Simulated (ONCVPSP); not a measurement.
**Logarithmic derivatives: plutonium (Pu), ONCV**

| Quantity | Value |
| --- | --- |
| Element | plutonium (Pu) |
| Generator | ONCVPSP 4.0.1 |
| Type | optimised norm-conserving Vanderbilt (ONCV) |
| Functional | PW91 |
| Relativity | scalar-relativistic |
| Frozen core | [Xe] 4f14 5d10 |
| Valence charge | 16 |
| Reference configuration | 5f6 6s2 6p6 7s1.75 7p0.25 |
| Partial waves | 6s+7s: rc 2.40 bohr, ncon 3, nbas 7, qcut 5.8 1/bohr, 3 projectors, debl 2.1 Ha; 6p+7p: rc 2.35 bohr, ncon 5, nbas 9, qcut 6 1/bohr, 2 projectors; d scattering state at 0.25 Ha: rc 2.55 bohr, ncon 4, nbas 8, qcut 3.7 1/bohr, 2 projectors, debl 0.7 Ha; 5f: rc 1.55 bohr, ncon 3, nbas 7, qcut 10.7 1/bohr, 3 projectors, debl 0.9 Ha |
| Local potential | polynomial inside 1.35 bohr (lpopt 4, dvloc0 4 Ha) |
| Core correction | Teter function, fcfact 2.5, rcfact 1.65 |

In the d channel the program set the typed energies aside and used 0.050, 0.750 Ha.

The phase is arctan(r·R′/R) of the radial function R(r), unwrapped; energies in Ha, scanned from -3 to 5 Ha. A pole is an energy at which the radial function vanishes at the test radius. The pseudo phase is shifted by a multiple of π to meet the all-electron one at the reference energy, and phase errors are pseudo minus all-electron; the curves can meet again beyond the range given. Levels narrower than the energy grid can be missing from the lists of poles.

```csv
channel,radius (bohr),reference energy (Ha),"poles, all-electron","poles, pseudo",unbroken range about the reference energy with phases within 0.05 rad,phase error 1 Ha above the reference energy (rad)
s,2.44,-0.15,"-1.67, 2.92","-1.67, 2.92",the whole range,+0.000
p,2.38,-0.04,"-0.35, 4.69","-0.35, 4.45",the whole range,-0.001
d,2.59,0.05,0.90,"0.90, 4.54",below 2.3,-0.000
f,1.57,-0.09,0.97,0.97,the whole range,-0.000
```

Phases in the f channel:

| E (Ha) | all-electron | pseudo |
| --- | --- | --- |
| -2.98 | 1.199 | 1.199 |
| -2.54 | 1.147 | 1.147 |
| -2.10 | 1.067 | 1.067 |
| -1.66 | 0.930 | 0.930 |
| -1.22 | 0.651 | 0.651 |
| -0.78 | -0.003 | -0.003 |
| -0.34 | -0.846 | -0.846 |
| 0.10 | -1.263 | -1.263 |
| 0.54 | -1.457 | -1.457 |
| 0.98 | -1.572 | -1.572 |
| 1.42 | -1.657 | -1.657 |
| 1.86 | -1.733 | -1.733 |
| 2.30 | -1.814 | -1.814 |
| 2.74 | -1.914 | -1.914 |
| 3.18 | -2.060 | -2.060 |
| 3.62 | -2.309 | -2.309 |
| 4.06 | -2.782 | -2.781 |
| 4.50 | -3.465 | -3.465 |
| 4.94 | -3.960 | -3.960 |

The ONCVPSP run behind this took 9.2 s (wall time) on one thread (processor not recorded).
